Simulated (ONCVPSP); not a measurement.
**Which change was made? (U, ONCV)**

- Element: uranium
- Generator: ONCVPSP 4.0.1
- Type: optimised norm-conserving Vanderbilt (ONCV)
- Functional: PBEsol
- Relativity: fully relativistic
- Frozen core: [Xe] 4f14 5d10
- Valence charge: 14
- Reference configuration: 5f3 6s2 6p6 6d2 7s1
- Partial waves: 6s+7s: rc 2.20 bohr, ncon 4, nbas 8, qcut 5.2 1/bohr, 2 projectors; 6p: rc 2.50 bohr, ncon 4, nbas 9, qcut 5.7 1/bohr, 1 projector; 6d: rc 4.00 bohr, ncon 4, nbas 9, qcut 4.2 1/bohr, 2 projectors, debl 3.9 Ha; 5f: rc 2.05 bohr, ncon 4, nbas 9, qcut 7.8 1/bohr, 2 projectors, debl 0.7 Ha
- Local potential: polynomial inside 1.50 bohr (lpopt 4, dvloc0 1 Ha)
- Core correction: Teter function, fcfact 2.25, rcfact 1.65

Open shells are filled in proportion to 2j + 1.

Cutoffs, loose and tight: the cutoffs (Ha) at which the residual kinetic energy of the hardest occupied pseudo-wave falls to 1 and 0.1 mHa per electron. They do not see the model core or the augmentation charge, which bear on the density cutoff. Test errors are all-electron minus pseudo excitation energies from the reference, over the configurations 5f3 6s2 6p6 6d1 7s2; 5f3 6s2 6p6 6d1 7s1; 5f3 6s2 6p6 6d1 7s0; 5f3 6s2 6p6 6d0 7s2 7p1; variants that change the core or the reference have their own tests.

The base gives: outcome: generated; cutoff, loose: 26 Ha; cutoff, tight: 29 Ha; bound ghosts: none; GHOST(+) flags above zero: s, d3/2; largest test error (meV): +79.

(1) After one change the result is: outcome: generated; cutoff, loose: 41 Ha; cutoff, tight: 48 Ha; bound ghosts: none; GHOST(+) flags above zero: s, d3/2; largest test error (meV): +76. Which change was it?
A. f: qcut 5.2
B. f: qcut 9.2
C. f: qcut 11.7

Answers

(1) C. The others give: f: qcut 5.2 → outcome: generated; cutoff, loose: 82 Ha; cutoff, tight: 105 Ha; bound ghosts: none; GHOST(+) flags above zero: s, d3/2; largest test error (meV): +85 | f: qcut 9.2 → outcome: generated; cutoff, loose: 31 Ha; cutoff, tight: 35 Ha; bound ghosts: none; GHOST(+) flags above zero: s, d3/2; largest test error (meV): +78.

Time and hardware: 4 timed runs behind this needed 8.5 to 8.8 s of wall time each, on one thread (processor not recorded).
